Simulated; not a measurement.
Reaction (formal exchange of groups at the Si–C bond): `F/C(=C/Cl)C[SiH3]` + `O[AsH]O` → `O[AsH][SiH3]` + `OC/C(F)=C/Cl`

Gas-phase electronic energies from the program, PBE0-D4/def2-TZVP geometries. CCSD(T)/CBS adds triple-zeta CCSD(T) − MP2 to the extrapolated MP2 energy (def2 sets, frozen cores). Double bonds are as drawn, so ΔE can hold a change between cis and trans. Functionals use def2-TZVPP. For As outer-core shells are correlated without core-valence functions, which leaves a few kJ/mol of doubt a bond. Scalar relativity is left out up to krypton. Each species was taken in one conformer, which may not be the lowest.

(1) Is it downhill or uphill in electronic energy at CCSD(T)/CBS, and by how much? (Estimate.)

(2) What do these levels give: PBE0-D4, ωB97X-V, MP2/def2-TZVPP, SCS-MP2/def2-TZVPP, MP2/def2-QZVPP, HF/CBS(def2)? (Estimate.)

Largest T1 diagnostic among the species: 0.013.

Results:

(1) The program gave: Uphill: ΔE = +79.5 kJ/mol.

(2) Computed: PBE0-D4 68.6, ωB97X-V 76.6, MP2/def2-TZVPP 88.6, SCS-MP2/def2-TZVPP 85.3, MP2/def2-QZVPP 90.5, HF/CBS(def2) 71.1 kJ/mol.

The D4 term adds +3.7 kJ/mol with B3LYP and +2.2 kJ/mol with PBE0; it sums over pairs of atoms, weighted by their polarisabilities, and B3LYP, whose exchange is more repulsive, gets the larger term. In def2-TZVPP, CCSD(T) changes the Hartree–Fock value by +9.4 kJ/mol (the triples alone add +2.2 kJ/mol) and MP2 changes it by +20.4 kJ/mol.

B3LYP here is the variant with VWN-RPA as its local correlation; programs differ in this.

Wall times of runs on species here (6 to 12 atoms): PBE0-D4/def2-TZVPP single point (4 runs), 2.1 to 3.6 s each on 2 to 4 threads, plus one NVIDIA H100 GPU for one of the runs; PBE0-D4/def2-TZVP vibrational analysis (2 runs), 58 s to 1.9 min each on 2 threads. They ran on AMD EPYC 7R13 or Arm Neoverse V1. The hosts and some GPUs were shared, and the program was a development build.
